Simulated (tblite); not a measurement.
Compound: C3H9AlO2Si.
SMILES with atom numbers: `[CH3:1][O:2]/[C:3](=[CH:4]\[AlH2:5])[O:6][SiH3:7]` (hydrogens: H8, H9, H10 on C1; H11 on C4; H12, H13 on Al5; H14, H15, H16 on Si7)

Cartesian coordinates in Å at the GFN2-xTB level; atoms count from 1:
```
atom  x, y, z in Å
C1     0.155    2.065   -0.583
O2     0.773    0.798   -0.517
C3     0.080   -0.263    0.032
C4     0.792   -1.389    0.030
Al5    2.461   -0.689   -0.820
O6    -1.153    0.029    0.457
Si7   -2.285   -0.925    1.154
H8     0.885    2.728   -1.043
H9    -0.750    2.024   -1.195
H10   -0.100    2.427    0.417
H11    0.340   -2.284    0.438
H12    3.536   -1.771   -0.997
H13    3.012    0.659   -1.368
H14   -3.327    0.076    1.323
H15   -2.651   -2.011    0.247
H16   -1.775   -1.464    2.414
```

Computed values, GFN2-xTB/tblite, gas phase, harmonic and unscaled. This tight-binding method is rough: wavenumbers can miss measured ones by several per cent, in bad cases by 10 to 20. Modes of hydrogen on aluminium and silicon can be 10 to 20 % off. One conformer, not necessarily the lowest. The optimisation stopped once no atom felt more than 0.01 eV/Å.

Lowest wavenumbers of the output (negative numbers stand for imaginary wavenumbers):
```
mode    cm-1
  1    -263.9
  2      56.7
  3      84.7
  4      92.9
  5     108.2
  6     122.8
  7     148.2
  8     174.0
  9     240.0
 10     406.4
 11     482.8
 12     570.6
 13     571.0
 14     606.3
 15     614.1
```

Question: Is this structure a minimum?

Answer: No. 1 mode is imaginary beyond 20i (264i cm⁻¹), so at this level the point lies at or near a first-order saddle.

Question: Which atoms move in the imaginary mode?

Answer: 264i: H12 (Al–H hydrogen) 54 %, H13 (Al–H hydrogen) 41 %. These are shares of the mass-weighted motion.

Question: What is the remedy?

Answer: Step along that mode in both directions, optimise again with tighter thresholds and repeat the frequencies. The zero-point energy of this point (64.9 kcal/mol) counts the 41 real modes alone, and thermal corrections from it aren't those of a minimum.

The GFN2-xTB harmonic vibrations run behind this (16 atoms in its input) took 1.4 s of wall time on one thread of Intel Xeon at 2.5 GHz, with a peak memory of 0.18 GiB. The host was shared with other jobs, which can slow a run.
